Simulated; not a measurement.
Lv, configuration [Rn] 5f14 6d10 7s2 7p4 (a chosen configuration; the ground configuration is not known).

Method: scalar-relativistic Kohn-Sham, BLYP, spin-polarised, spherical densities, finite nucleus; open shells are filled with parallel spins first (spin-orbit coupling, left out, can overturn this in heavy ions); Fermi nuclear charge, rms radius 6.12 fm (estimated from 0.836 A^(1/3) + 0.57 fm); computed with a radial shooting solver on a logarithmic mesh with Libxc functionals.

Energy parts (eV):
| part | energy |
|---|---|
| total | -1405385.76 |
| kinetic | 1924376.03 |
| electron-nucleus | -3802539.35 |
| Hartree | 492714.04 |
| exchange-correlation | -19936.47 |

Orbitals (lengths in bohr, moments of r in powers of bohr; <r^-3> diverges for s and p1/2):
orbital  occ.  eigenvalue (eV)       <r>  <r^-3>
1s up       1        -212010.9  0.009132       -
1s down     1        -212010.9  0.009132       -
2s up       1        -43966.67   0.03842       -
2s down     1        -43966.66   0.03842       -
2p up       3        -32118.55   0.03966  138300
2p down     3        -32118.54   0.03966  138300
3s up       1        -11895.30    0.1009       -
3s down     1        -11895.29    0.1009       -
3p up       3        -8751.321    0.1118   37000
3p down     3        -8751.310    0.1118   37000
3d up       5        -6985.949    0.1037    3063
3d down     5        -6985.939    0.1037    3063
4s up       1        -3467.469    0.2150       -
4s down     1        -3467.454    0.2150       -
4p up       3        -2452.112    0.2447   10910
4p down     3        -2452.097    0.2447   10910
4d up       5        -1781.795    0.2530   856.1
4d down     5        -1781.780    0.2530   856.1
4f up       7        -1178.611    0.2392   200.9
4f down     7        -1178.597    0.2392   200.9
5s up       1        -938.5908    0.4216       -
5s down     1        -938.5629    0.4216       -
5p up       3        -597.2927    0.4927    3208
5p down     3        -597.2673    0.4927    3208
5d up       5        -349.5615    0.5530   225.3
5d down     5        -349.5303    0.5530   225.3
6s up       1        -190.7723    0.8411       -
6s down     1        -190.7015    0.8411       -
5f up       7        -125.4752    0.6400   40.60
5f down     7        -125.4326    0.6400   40.61
6p up       3         -94.1223     1.050   709.0
6p down     3         -94.0577     1.050   709.1
6d up       5         -26.1951     1.410   33.28
6d down     5         -25.9891     1.402   33.61
7s up       1         -21.5362     1.964       -
7s down     1         -20.9259     1.951       -
7p up       3          -5.4144     3.032   64.91
7p down     1          -4.5871     3.099   63.39

The highest occupied level is 7p down at -4.587 eV. Summed over all electrons, <r^2> = 97.29 bohr^2, which gives a Langevin (diamagnetic) susceptibility term of -77.1 x 10^-6 cm^3/mol. The density falls to 0.001 e/bohr^3 at r = 4.92 bohr. The electron density at the nucleus is 5.919e+07 e/bohr^3 (large components only). The spin density at the nucleus is -97.21 e/bohr^3 (1s -3.88, 2s 1.89, 3s 1.21, 4s 0.32, 5s 0.97, 6s 0.31, 7s -98.05).

Run on one thread of a shared host, so times are rough (Arm Neoverse N1): 0.5 s of CPU time, 0.5 s wall, 14 iterations on 2440 mesh points.
